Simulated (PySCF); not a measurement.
Screening by computed properties: pick the candidate that meets the target.

Species are written as SMILES; each is one conformer at its optimised geometry, gas phase, non-relativistic unless stated. Electronic properties by PySCF.

Dipoles, sizes and rotational constants follow the conformer. The torsions of the flexible species, by atom-mapped SMILES:
- `[CH3:1]/[CH:2]=[CH:3]/[C@@H:4]([CH3:5])[F:6]`: C2–C3–C4–C5 -112°
- `[CH3:1][C:2]([CH3:3])=[CH:4][CH2:5][F:6]`: C2–C4–C5–F6 -178°
- `[CH3:1][CH2:2]/[C:3](=[CH:4]/[C:5]#[N:6])[C:7](=[O:8])[OH:9]`: C1–C2–C3–C4 105°, C2–C3–C7–O8 -25°, H–O9–C7–C3 178°
- `[CH3:1][CH2:2][O:3][CH2:4][O:5][CH3:6]`: C1–C2–O3–C4 -179°, C2–O3–C4–O5 68°, O3–C4–O5–C6 67°
- `[CH3:1][P:2]([PH2:3])[CH2:4][CH2:5][PH2:6]`: C1–P2–C4–C5 -75°, P2–C4–C5–P6 -176°, H–P3–P2–C1 176°, H–P3–P2–C1 83°, H–P6–C5–C4 48°, H–P6–C5–C4 -45°
- `[O:1]=[CH:2][NH:3][C@@H:4]1[CH:5]=[CH:6][C@@H:7]1[CH:8]=[O:9]`: O1–C2–N3–C4 5°, C2–N3–C4–C5 -135°, C6–C7–C8–O9 -76°
- `[CH2:1]=[CH:2][C@H:3]([CH3:4])[CH2:5][F:6]`: C1–C2–C3–C4 -117°, C2–C3–C5–F6 61°
- `[CH3:1][CH2:2][C:3]1([F:4])[CH2:5][CH2:6]1`: C1–C2–C3–F4 -67°

Question: Wanted: HOMO energy between -9.2 eV and -8.7 eV (CAM-B3LYP/def2-SVPD) and lowest singlet excitation above 6 eV (TDDFT CAM-B3LYP/def2-SVPD), at GFN2-xTB geometries. Which candidate meets both?
A. `CC/C(=C/C#N)C(=O)O`
B. `N(C=O)[C@H]1[C@@H](C=O)C=C1`
C. `C(OCOC)C`
D. `CC(C)=CCF`
E. `C=C[C@H](C)CF`
F. `CP(P)CCP`
G. `C/C=C/[C@@H](C)F`

Answer: E. Computed values:
```csv
species,HOMO energy,lowest singlet excitation
CC/C(=C/C#N)C(=O)O,-9.58 eV,4.91 eV
C(OCOC)C,-9.37 eV,7.73 eV
C=C[C@H](C)CF,-8.98 eV,7.46 eV
N(C=O)[C@H]1[C@@H](C=O)C=C1,-8.80 eV,4.23 eV
C/C=C/[C@@H](C)F,-8.58 eV,7.07 eV
CC(C)=CCF,-8.30 eV,6.62 eV
CP(P)CCP,-7.59 eV,5.56 eV
```

Question: Wanted: static isotropic polarisability below 60 au (CAM-B3LYP/def2-SVPD) and smallest rotational constant above 1.7 GHz (GFN2-xTB), at GFN2-xTB geometries. Which candidate meets both?
A. `CCOCOC`
B. `[C@@H]1([C@H](C=C1)C=O)NC=O`
C. `C(/[C@@H](C)F)=C\C`
D. `CCC1(F)CC1`

Answer: D. Computed values:
```
                    species  static isotropic polarisability  smallest rotational constant
                 CCC1(F)CC1                          58.9 au                     2.424 GHz
                     CCOCOC                          60.6 au                     1.716 GHz
         C(/[C@@H](C)F)=C\C                          63.7 au                     1.650 GHz
[C@@H]1([C@H](C=C1)C=O)NC=O                          80.5 au                     1.016 GHz
```

Question: Wanted: lowest triplet excitation (Tamm–Dancoff) below 4.4 eV (TDA CAM-B3LYP/def2-SVPD) and electronic spatial extent ⟨r²⟩ about the centre of nuclear charge below 700 bohr² (CAM-B3LYP/def2-SVPD), at GFN2-xTB geometries. Which candidate meets both?
A. `CC(C)=CCF`
B. `CC1=CSN=C1`
C. `CC/C(=C/C#N)C(=O)O`
D. `C/C=C/[C@@H](C)F`

Answer: B. Computed values:
| species | lowest triplet excitation (Tamm–Dancoff) | electronic spatial extent ⟨r²⟩ about the centre of nuclear charge |
| --- | --- | --- |
| CC/C(=C/C#N)C(=O)O | 3.30 eV | 1256 bohr² |
| CC1=CSN=C1 | 4.10 eV | 636 bohr² |
| CC(C)=CCF | 4.24 eV | 786 bohr² |
| C/C=C/[C@@H](C)F | 4.47 eV | 767 bohr² |

Question: Wanted: dipole moment between 2.6 D and 3 D (CAM-B3LYP/def2-SVPD) and HOMO–LUMO gap below 10.3 eV (CAM-B3LYP/def2-SVPD), at GFN2-xTB geometries. Which candidate meets both?
A. `O(COC)CC`
B. `CP(P)CCP`
C. `c1c(C)csn1`
D. `CC/C(=C/C#N)C(=O)O`
E. `FCC=C(C)C`
F. `C[C@H](/C=C/C)F`
G. `s1ccnc1C`

Answer: C. Computed values:
| species | dipole moment | HOMO–LUMO gap |
| --- | --- | --- |
| O(COC)CC | 0.35 D | 10.73 eV |
| CP(P)CCP | 0.75 D | 8.46 eV |
| s1ccnc1C | 1.20 D | 8.63 eV |
| C[C@H](/C=C/C)F | 1.80 D | 9.92 eV |
| FCC=C(C)C | 2.44 D | 9.52 eV |
| c1c(C)csn1 | 2.83 D | 8.76 eV |
| CC/C(=C/C#N)C(=O)O | 3.35 D | 8.18 eV |

Time and hardware: 10 timed runs behind this (TDDFT CAM-B3LYP/def2-SVPD; inputs of 11 to 17 atoms) took 20 s to 2 min of wall time each (median 36 s), on one thread of Arm Neoverse V2 or Intel Xeon Platinum 8375C (where recorded). Some hosts were shared, so the times are rough.
